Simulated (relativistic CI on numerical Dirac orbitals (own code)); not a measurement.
**Forbidden lines of Sg²¹⁺**

Method of calculation: Dirac-Coulomb-Breit CI, separate exchange-only KLI orbitals for each configuration, model QED, unscaled Slater integrals (own radial code, finite nucleus).

Configurations in the expansion (outside the closed core [Xe] 4f14 5d10): 5f5.6s2, 5f7, 5f6.6s, 5f5.6s.6p, 5f4.6s2.6p, 5f4.6s2.5g, 5f4.6s2.7s, 5f4.6s2.8s. Double excitations out of closed p, d and f shells are left out; levels of such configurations are missing from the list, as are those of other unlisted configurations, and high levels can miss mixing partners.

```
λ vac (Å)                  Lower                  Upper  Type   A (s⁻¹)  E lower (cm⁻¹)  E upper (cm⁻¹)
   1697.7    5f5.6s2 6H°_5/2 [3]   5f5.6s2 2F°_5/2 [28]    M1  5.30e+02         30641.7         89544.5
   1741.5    5f5.6s2 6H°_7/2 [2]   5f5.6s2 4G°_7/2 [24]    M1  2.87e+02         24681.6         82102.4
   1943.2    5f5.6s2 6H°_5/2 [3]   5f5.6s2 4G°_7/2 [24]    M1  6.68e+02         30641.7         82102.4
   2284.3    5f5.6s2 6H°_7/2 [2]   5f5.6s2 4I°_9/2 [15]    M1  1.52e+03         24681.6         68457.8
   2291.8    5f5.6s2 6H°_7/2 [2]   5f5.6s2 6H°_5/2 [14]    M1  4.64e+02         24681.6         68315.8
   2349.6    5f5.6s2 6H°_9/2 [6]   5f5.6s2 4G°_7/2 [24]    M1  4.60e+02         39541.6         82102.4
   2558.4    5f5.6s2 6F°_7/2 [9]   5f5.6s2 4I°_9/2 [26]    M1  6.95e+02         47920.0         87006.6
   2639.8    5f5.6s2 6H°_7/2 [2]   5f5.6s2 6F°_5/2 [12]    M1  3.64e+02         24681.6         62563.1
   2654.3    5f5.6s2 6H°_5/2 [3]   5f5.6s2 6H°_5/2 [14]    M1  1.37e+03         30641.7         68315.8
   2685.0  5f5.6s2 4I°_13/2 [10]  5f5.6s2 4L°_15/2 [27]    M1  3.95e+02         50976.7         88221.2
   2994.2    5f5.6s2 6F°_1/2 [5]   5f5.6s2 4F°_3/2 [16]    M1  9.41e+02         36943.0         70340.9
   2996.3   5f5.6s2 2L°_15/2 [7]  5f5.6s2 4M°_17/2 [23]    M1  6.71e+02         46073.5         79447.8
   3057.1    5f5.6s2 6H°_9/2 [6]  5f5.6s2 4K°_11/2 [18]    M1  5.48e+02         39541.6         72252.2
   3263.5    5f5.6s2 4G°_5/2 [1]    5f5.6s2 6H°_5/2 [3]    M1  7.16e+02             0.0         30641.7
   3358.0    5f5.6s2 6F°_3/2 [4]   5f5.6s2 6F°_5/2 [12]    M1  4.98e+02         32783.2         62563.1
   3757.4   5f5.6s2 6H°_11/2 [8]  5f5.6s2 6H°_13/2 [19]    M1  2.78e+02         46947.1         73561.1
   3951.8   5f5.6s2 6H°_11/2 [8]  5f5.6s2 4K°_11/2 [18]    M1  3.27e+02         46947.1         72252.2
   4010.3   5f5.6s2 2L°_15/2 [7]  5f5.6s2 4M°_15/2 [17]    M1  5.58e+02         46073.5         71009.2
   4051.6    5f5.6s2 4G°_5/2 [1]    5f5.6s2 6H°_7/2 [2]    M1  7.58e+02             0.0         24681.6
   4427.8  5f5.6s2 4I°_13/2 [10]  5f5.6s2 6H°_13/2 [19]    M1  3.71e+02         50976.7         73561.1
```

Terms are leading LS components. Brackets give the number of a level in order of energy, since labels repeat. The list gives strong lines, with weight on those to low levels, among the lowest 400 of 5972 levels, so that lines to higher ones, which can be the strongest, are missing. Levels whose partners in the same complex of configurations lie outside the list can be far off, and so can their lines. Rates are taken at the computed energies, electric ones in the length gauge.

At this charge transitions that keep the count of f electrons are usually good to a few per cent. Terms inside the open d or f shell come out 10 to 20 % too wide with unscaled integrals. Levels that differ in their count of f electrons can be misplaced by several ten thousand cm⁻¹, since the correlation energy of f electrons is missing or only estimated; rates across such gaps can be off by orders of magnitude.

LS names give the leading component of a level, which can be under half, so a name can repeat, a term be missing and a line seem to break the LS rules.

The run behind this took 4.2 s on one thread of AMD EPYC 9R45 (Zen 5). The host was shared, so the time is rough.
